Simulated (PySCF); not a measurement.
Mean harmonic wavenumber (cm⁻¹) of eight compounds of closed-shell metals: PBE-D3(BJ) beside B3LYP-D3(BJ), computed with PySCF for isolated molecules in the bases named; differences from unrounded values. The eight are the first of their class met in an unordered collection, after screening for sound electronic states; none was chosen by its value. Each level has its own optimised geometry.

```csv
molecule,basis,B3LYP-D3(BJ),PBE-D3(BJ),difference
"Al(All)(H)(OMe) (C4H9AlO), SMILES C=C[CH2][AlH][O]C",def2-SVP,1328,1294,-34
"Al(Cl)(Me)(Et) (C₃H₈AlCl), SMILES C[CH2][Al]([CH3])[Cl]",def2-SVP,1342,1310,-32
"Al(F)(Cl)2(OH2) (AlCl₂FH₂O), SMILES O.[F][Al]([Cl])[Cl] (of its parts, which are bonded in the computed structure), neutral, multiplicity 1",def2-SVP,917,894,-23
"Al(F)2(Et) (C₂H₅AlF₂), SMILES [F][Al]([F])[CH2]C",def2-SVP,1273,1241,-31
"Al(F)2(Me)(SH2) (CH5AlF2S), SMILES S.[CH3][Al]([F])[F] (of its parts, which are bonded in the computed structure), neutral, multiplicity 1",def2-SVP,1069,1041,-28
"Ga(Cl)3(OH2) (Cl₃GaH₂O), SMILES O.[Cl][Ga]([Cl])[Cl] (of its parts, which are bonded in the computed structure), neutral, multiplicity 1",def2-SVP,850,829,-21
"Al(F)(OH)(SMe) (CH4AlFOS), SMILES C[S][Al]([OH])[F]",def2-SVP,1158,1129,-30
"C₂H₅AlBrF, SMILES C[CH2][Al]([F])[Br]",def2-SVP,1247,1216,-31
```

PBE-D3(BJ) lies below B3LYP-D3(BJ) in 8 and above it in 0 of the eight; the mean signed difference is -29 and the largest -34 cm⁻¹.
